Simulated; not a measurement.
Minus the highest occupied eigenvalue as an estimate of the ionisation energy, Rn40+ to Rn59+. The LB94 potential has the -1/r tail that LDA and GGA lack but no energy functional. Calculated with a radial shooting solver on a logarithmic mesh with Libxc functionals: non-relativistic Kohn-Sham, LB94 model potential, spin-polarised, spherical densities, point nucleus; open shells are filled with parallel spins first (spin-orbit coupling, left out, can overturn this in heavy ions); relativity is left out, which matters for an element this heavy.

species	configuration	HOMO	-e(HOMO) (eV)	<r> (bohr)	IE, NIST (eV)	kind
Rn40+	[Kr] 4d10	4d	2039.1	0.357	2033	theory
Rn41+	[Kr] 4d9	4d down	2102.4	0.354	2094	theory
Rn42+	[Kr] 4d8	4d down	2166.2	0.352	2158	theory
Rn43+	[Kr] 4d7	4d down	2230.5	0.350	2227	theory
Rn44+	[Kr] 4d6	4d down	2295.4	0.347	2293	theory
Rn45+	[Kr] 4d5	4d up	2370.7	0.346	2357	theory
Rn46+	[Kr] 4d4	4d up	2437.1	0.343	2467	theory
Rn47+	[Kr] 4d3	4d up	2503.9	0.341	2535	theory
Rn48+	[Kr] 4d2	4d up	2571.4	0.339	2606	theory
Rn49+	[Kr] 4d1	4d up	2639.3	0.337	2674	theory
Rn50+	[Kr]	4p	2896.4	0.349	2944	theory
Rn51+	[Ar] 3d10 4s2 4p5	4p down	2962.6	0.347	3010	theory
Rn52+	[Ar] 3d10 4s2 4p4	4p down	3029.4	0.345	3082	theory
Rn53+	[Ar] 3d10 4s2 4p3	4p up	3103.0	0.345	3149	theory
Rn54+	[Ar] 3d10 4s2 4p2	4p up	3170.5	0.343	3433	theory
Rn55+	[Ar] 3d10 4s2 4p1	4p up	3238.6	0.341	3510	theory
Rn56+	[Ar] 3d10 4s2	4s	3410.7	0.345	3699	theory
Rn57+	[Ar] 3d10 4s1	4s up	3480.5	0.343	3777	semi-emp.
Rn58+	[Ar] 3d10	3d	6167.7	0.148	6169	theory
Rn59+	[Ar] 3d9	3d down	6320.7	0.147	6318	theory

Reference values: NIST Atomic Spectra Database (exp. = measured, semi-emp. = semi-empirical, theory = theoretical value adopted there). Relativity is left out here, which matters for elements this heavy. Open shells are spherical and high-spin; term and fine-structure splittings are not resolved. For the highly charged ions the gap to NIST does not measure LB94 alone. Relativity, which these runs lack, binds the s electron of Rn57+ more strongly by about 170 eV (Dirac minus Schroedinger energy of a one-electron ion with the same level; inner penetration adds to it), while NIST minus -e(HOMO) is 296.54 eV. Steps in the NIST column where removal passes from j = l + 1/2 to j = l - 1/2 have no counterpart in these runs.

Time and hardware: 20 timed runs behind this needed 0.14 to 0.24 s of wall time each (median 0.17 s), on one thread (processor not recorded).
